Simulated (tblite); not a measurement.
Compound: C₆H₃ClP₂.
Atom-mapped SMILES: `[CH:1]#[C:2][c:3]1[cH:4][cH:5][p:6][c:7]([Cl:8])[p:9]1` (hydrogens: H10 on C1; H11 on C4; H12 on C5)

Computed with GFN2-xTB (tblite), gas phase: L-BFGS steps from a force-field or distance-geometry start until the largest atomic force falls under 0.01 eV/Å.

Step 6: E = -648.2820 eV
```
atom  x, y, z in Å  |  force x, y, z in eV/Å
C1     -2.9267   -1.1293    0.5437   -0.048   0.040   0.064
C2     -1.8147   -0.6811    0.4937   -0.311   0.117   0.079
C3     -0.5142   -0.1735    0.3855    0.234  -0.331  -0.121
C4     -0.2684    0.8787   -0.4819   -0.032   0.354   0.372
C5      0.9248    1.5429   -0.5907    0.351  -0.026  -0.321
P6      2.5304    0.9977   -0.2253   -0.087  -0.255   0.009
C7      2.1202   -0.5923    0.3571   -0.109  -0.071  -0.159
Cl8     3.3227   -1.7883    0.0230    0.444  -0.186   0.417
P9      0.6767   -1.2441    1.0911    0.296  -0.130  -0.122
H10    -3.8981   -1.4982    0.6162   -0.269  -0.134  -0.001
H11    -1.1132    1.2821   -1.0105   -0.262   0.102  -0.127
H12     0.9618    2.4047   -1.2278   -0.207   0.519  -0.089
```

Step 7: E = -648.3303 eV
```
atom  x, y, z in Å  |  force x, y, z in eV/Å
C1     -2.9294   -1.1273    0.5470    0.349   0.199   0.045
C2     -1.8185   -0.6679    0.5047   -0.538  -0.070   0.047
C3     -0.5097   -0.1814    0.3872    0.126  -0.099  -0.257
C4     -0.2752    0.8934   -0.4669    0.045   0.209   0.224
C5      0.9313    1.5426   -0.5934    0.079   0.124  -0.450
P6      2.5407    0.9876   -0.2558   -0.318  -0.369   0.127
C7      2.1175   -0.5960    0.3488   -0.136  -0.067  -0.119
Cl8     3.3379   -1.7817    0.0607    0.493  -0.239   0.365
P9      0.6742   -1.2762    1.0707    0.384   0.176  -0.247
H10    -3.8968   -1.4999    0.6135   -0.380  -0.155   0.018
H11    -1.1254    1.2822   -1.0238    0.068   0.018   0.211
H12     0.9548    2.4239   -1.2185   -0.173   0.272   0.037
```

Step 8: E = -648.3721 eV
```
atom  x, y, z in Å  |  force x, y, z in eV/Å
C1     -2.9334   -1.1248    0.5517    0.361   0.205   0.043
C2     -1.8255   -0.6551    0.5144   -0.407  -0.143  -0.014
C3     -0.5044   -0.1909    0.3829   -0.049   0.098  -0.283
C4     -0.2795    0.9112   -0.4493    0.035  -0.024  -0.019
C5      0.9371    1.5439   -0.6052   -0.127   0.230  -0.421
P6      2.5453    0.9735   -0.2792   -0.427  -0.313   0.117
C7      2.1142   -0.6026    0.3380   -0.007  -0.146  -0.115
Cl8     3.3609   -1.7806    0.1010    0.438  -0.180   0.337
P9      0.6785   -1.3018    1.0503    0.246   0.349  -0.306
H10    -3.9017   -1.5039    0.6114   -0.283  -0.093   0.026
H11    -1.1355    1.2831   -1.0314    0.325  -0.018   0.507
H12     0.9451    2.4474   -1.2105   -0.107   0.037   0.127
```

**Question.** Estimate the geometry and energy of step 9. (The exact step hangs on the optimiser's Hessian estimate; all steps are aligned on step 8, rigid shifts and turns removed.)

**Answer.** E = -648.4106 eV, largest force 0.748 eV/Å
```
atom  x, y, z in Å  |  force x, y, z in eV/Å
C1     -2.9378   -1.1215    0.5573    0.179   0.128   0.042
C2     -1.8333   -0.6437    0.5225   -0.153  -0.158  -0.086
C3     -0.5010   -0.1985    0.3744   -0.189   0.218  -0.227
C4     -0.2819    0.9268   -0.4337    0.072  -0.225  -0.241
C5      0.9403    1.5477   -0.6223   -0.291   0.189  -0.250
P6      2.5419    0.9558   -0.2995   -0.360  -0.122   0.025
C7      2.1123   -0.6121    0.3257    0.186  -0.255  -0.134
Cl8     3.3901   -1.7825    0.1447    0.312  -0.057   0.313
P9      0.6855   -1.3196    1.0263   -0.011   0.348  -0.258
H10    -3.9093   -1.5085    0.6097   -0.087   0.008   0.035
H11    -1.1398    1.2843   -1.0291    0.378   0.030   0.645
H12     0.9342    2.4711   -1.2019   -0.036  -0.102   0.138
```

The energy changes by -0.0385 eV. The first-order estimate −F·Δx gives -0.0527 eV and the mean of the old and new forces, exact on a quadratic surface, -0.0383 eV. The step makes an angle of 64° with the force vector and moves no atom by more than 0.053 Å.

What follows is the cost of the whole relaxation. The run took 0.48 s wall on an Arm Neoverse V1 with one thread (shared host).
